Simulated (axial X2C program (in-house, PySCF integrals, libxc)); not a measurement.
## Worked dissociation energy of NhH⁻: MP2, without spin–orbit coupling

Calculated with an axial X2C code built on PySCF integrals. Spin-free means the one-electron spin-free X2C Hamiltonian. Basis: Nh dyall-acv3z [15s17p12d9f1g], H dyall-av3z [7s3p2d] (cores contracted in-house); Gaussian nuclei, density fitting, unrestricted open shells. Masses: Nh 286 u (mass number), H 1.008 u.

Molecular state: M_S = 1/2, Λ = 1 (beyond evenly filled blocks: π+α).

Correlated methods: 15 electrons correlated (number of frozen shells: Nh 6 s, 5 p, 3 d, 2 f; H none), 231 virtual spin orbitals or spinors in MP2.

```
E(Nh) (2M_S = 1, M_L = 1) : -48169.554027 hartree
E(H-) (2M_S = 0, M_L = 0) : -0.516389 hartree
E(NhH⁻) at Re             : -48170.134465 hartree
ωe                        : 1057.7 cm⁻¹
```

**Question.** Work out De and D0.

**Answer.** De = -48169.554027 + (-0.516389) − (-48170.134465) = 0.06405 hartree = 1.743 eV. The zero-point energy is ωe/2 = 529 cm⁻¹ = 0.066 eV, so D0 = 1.677 eV.

Occupations by symmetry block were frozen at the best pattern of an incomplete PBE0 search. Dissociation energies refer to the lowest single-determinant-based atoms at the same level and basis. The highest occupied level is positive at some bond lengths even in Hartree–Fock (under at least one Hamiltonian), so the basis set holds the extra electron there; where that holds at Re the anion is at best weakly bound and its constants depend on the basis. Other states lie close and PBE0, whose exact exchange favours high spin, may order them wrongly; the determinant shown need not be the ground state. The nearest other spin-free determinant of the search, M_S = 1/2, Λ = 0, lies 0.30 eV up at the distance of the search. Spin-free De lacks the spin–orbit lowering of the heavy p-block atom, a tenth of an eV or more for 4p and 5p, up to an eV for 6p and one to two eV for 7p atoms, less what an open-shell molecule gains itself.

Each atomic determinant is the lowest at this level and need not be a pure term. Totals compare only within one Hamiltonian and basis.

The calculation behind this (2 atoms in its input) took 11 s (wall time) on one thread of Arm Neoverse V1. The host was shared with other jobs.
